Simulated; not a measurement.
PBE against PBE0 for H9Si4 (SMILES [SiH2][SiH2][SiH2][SiH3]), multiplicity 2. Each level is taken at its own relaxed geometries (where no basis is named, def2-TZVP; DFT functionals carry a dispersion term only where D3 is named).

The structure compared is the lowest at PBE0 among those that both levels reach and that pass the checks made (modes over 15 cm⁻¹, clear bonding, no singlet with degenerate open orbitals and, where defined, T1 under 0.022 for singlets or 0.03 for open shells and <S²> within 0.1 of the pure value). Its geometry at PBE0:

```xyz
13

Si     2.9816     0.9605     0.5900
Si     0.7374     1.1016    -0.0027
Si    -0.3004    -0.9834     0.2435
Si    -2.5652    -0.8847    -0.3412
H      3.7267    -0.1178    -0.1154
H      3.7451     2.2372     0.5174
H      0.0767     2.0916     0.8933
H      0.5577     1.5738    -1.4079
H      0.3947    -1.9787    -0.6214
H     -0.1662    -1.4319     1.6583
H     -3.2681     0.1011     0.5234
H     -2.7033    -0.4564    -1.7591
H     -3.2168    -2.2126    -0.1780
```
Charge 0, spin multiplicity 2.

```json
[
 {"quantity": "mean Si–H bond (Å)", "PBE": "1.499", "PBE0": "1.489", "PBE − PBE0": "+0.010"},
 {"quantity": "mean Si–Si bond (Å)", "PBE": "2.345", "PBE0": "2.336", "PBE − PBE0": "+0.009"},
 {"quantity": "highest mode (cm⁻¹)", "PBE": "2168", "PBE0": "2228", "PBE − PBE0": "-60"},
 {"quantity": "harmonic zero-point energy (kcal/mol)", "PBE": "44.90", "PBE0": "46.40", "PBE − PBE0": "-1.50"}
]
```

The ab initio and DFT runs are unrestricted. Only some starts were tried; other isomers or loose complexes may lie lower. Modes are matched by rank, not by symmetry. 

PBE0 is itself an approximate functional, so these are differences between two approximations. Differences are taken before rounding.
Like structures have the same bonds, angles within 12° and torsions within 30°; open shells and d-metal species must also agree within 0.045 Å and 12 % in the top mode, and such a diatomic may not be both longer by over 0.015 Å and stiffer by over 3 % at one level, to screen out the grossest mismatches of electronic state.
Bonds are judged by distance (1.2 times the sum of covalent radii, 1.32 for bridging hydrogen, 1.5 where pieces are held stiffly; atoms across a flat four-ring of two O, N, S or halogen bridges, and doubly bridged s-block atoms, are not joined).
